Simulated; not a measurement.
C₃H₇Cl₂In⁺, that is InCl2(nPr) with one electron fewer. Charge 1, multiplicity 2. Geometry r2SCAN-D4/def2-SVP, that of the neutral singlet; atoms count from 1.

```xyz
13

In    2.030    0.540    1.260
Cl    2.163    0.404    3.610
Cl    4.165    0.339    0.281
C     0.189    0.738    0.144
C    -0.400   -0.613   -0.266
C    -1.698   -0.449   -1.056
H     0.426    1.361   -0.734
H    -0.504    1.305    0.788
H    -0.594   -1.232    0.629
H     0.328   -1.177   -0.875
H    -1.531    0.131   -1.977
H    -2.114   -1.427   -1.344
H    -2.460    0.079   -0.460
```

In the def2 sets In takes a core potential; there is no spin–orbit coupling.

Q: Estimate the Mulliken populations from the PBE0/def2-TZVP orbitals of the program.

A: 
| atom | charge (e) | spin (α − β) |
| --- | --- | --- |
| In1 | 0.99 | 0.03 |
| Cl2 | -0.15 | 0.23 |
| Cl3 | -0.15 | 0.23 |
| C4 | -0.33 | 0.39 |
| C5 | -0.27 | 0.01 |
| C6 | -0.36 | 0.08 |
| H7 | 0.21 | 0.01 |
| H8 | 0.21 | 0.01 |
| H9 | 0.17 | 0.01 |
| H10 | 0.17 | 0.01 |
| H11 | 0.16 | 0.00 |
| H12 | 0.19 | 0.02 |
| H13 | 0.16 | 0.00 |
Mulliken values depend strongly on the basis.

Q: Where does the spin sit?

A: Summed by element: In 0.03, Cl 0.45, C 0.48, H 0.04, of 1 unpaired in all. Largest on single atoms: C4 0.39, Cl2 0.23, Cl3 0.23.

Q: And the Mayer bond orders between heavy atoms (over 0.3)?

A: In1–Cl2 1.03 (2.36 Å); In1–Cl3 1.03 (2.36 Å); In1–C4 0.66 (2.16 Å); C4–C5 1.05 (1.53 Å); C5–C6 0.94 (1.53 Å).
